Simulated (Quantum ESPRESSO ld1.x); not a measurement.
Pa16+, 75 electrons, occupied as [Xe] 4f14 5d7.

Calculated with ld1.x of Quantum ESPRESSO 7.5: scalar-relativistic Kohn-Sham, LDA (Slater exchange, VWN5 correlation), spin-polarised, spherical densities, point nucleus; open shells are filled with parallel spins first.

Energy parts (hartree):
part                      energy
total                 -27113.643
kinetic                31787.155
electron-nucleus      -67746.910
Hartree                 9284.187
exchange-correlation    -438.075

Orbitals (lengths in bohr, moments of r in powers of bohr; r(90%) holds 90 % of the orbital's charge):
| orbital | occ. | eigenvalue (hartree) | r(90%) | <r^2> |
|---|---|---|---|---|
| 1s up | 1 | -4162.64 | 0.0257 | 0.0002697 |
| 1s down | 1 | -4162.64 | 0.0257 | 0.0002697 |
| 2s up | 1 | -784.041 | 0.0909 | 0.004037 |
| 2s down | 1 | -784.016 | 0.0909 | 0.004037 |
| 2p up | 3 | -655.474 | 0.0885 | 0.003592 |
| 2p down | 3 | -655.453 | 0.0885 | 0.003592 |
| 3s up | 1 | -205.291 | 0.221 | 0.02586 |
| 3s down | 1 | -205.277 | 0.221 | 0.02586 |
| 3p up | 3 | -169.519 | 0.231 | 0.02763 |
| 3p down | 3 | -169.505 | 0.231 | 0.02763 |
| 3d up | 5 | -138.035 | 0.217 | 0.02298 |
| 3d down | 5 | -138.015 | 0.217 | 0.02298 |
| 4s up | 1 | -59.8630 | 0.466 | 0.1196 |
| 4s down | 1 | -59.8381 | 0.466 | 0.1195 |
| 4p up | 3 | -48.1546 | 0.506 | 0.1392 |
| 4p down | 3 | -48.1296 | 0.505 | 0.1391 |
| 4d up | 5 | -36.2311 | 0.537 | 0.1518 |
| 4d down | 5 | -36.2021 | 0.537 | 0.1516 |
| 4f up | 7 | -23.5280 | 0.557 | 0.1514 |
| 4f down | 7 | -23.4970 | 0.556 | 0.1510 |
| 5s up | 1 | -21.1570 | 0.940 | 0.4984 |
| 5s down | 1 | -21.0494 | 0.938 | 0.4971 |
| 5p up | 3 | -17.4084 | 1.05 | 0.6149 |
| 5p down | 3 | -17.2888 | 1.05 | 0.6140 |
| 5d up | 5 | -13.3342 | 1.19 | 0.7863 |
| 5d down | 2 | -13.2110 | 1.20 | 0.7876 |

The highest occupied level is 5d down at -359.49 eV. The density falls to 0.001 e/bohr^3 at r = 1.94 bohr. Summed over all electrons, <r^2> = 15.37 bohr^2, which gives a Langevin (diamagnetic) susceptibility term of -12.2 x 10^-6 cm^3/mol. For comparison, the ionisation energy in NIST's Atomic Spectra Database is 369 eV (theoretical). In exact Kohn-Sham theory the highest level is minus the ionisation energy, but local and semilocal functionals leave it too shallow, through self-interaction and a potential that decays too fast; potentials with the right tail come closer. Spin moment in Bohr magnetons: 3.

Beside tabulated values, note that scalar-relativistic runs lack spin-orbit coupling.

The calculation behind this took 0.81 s on one thread (processor not recorded).
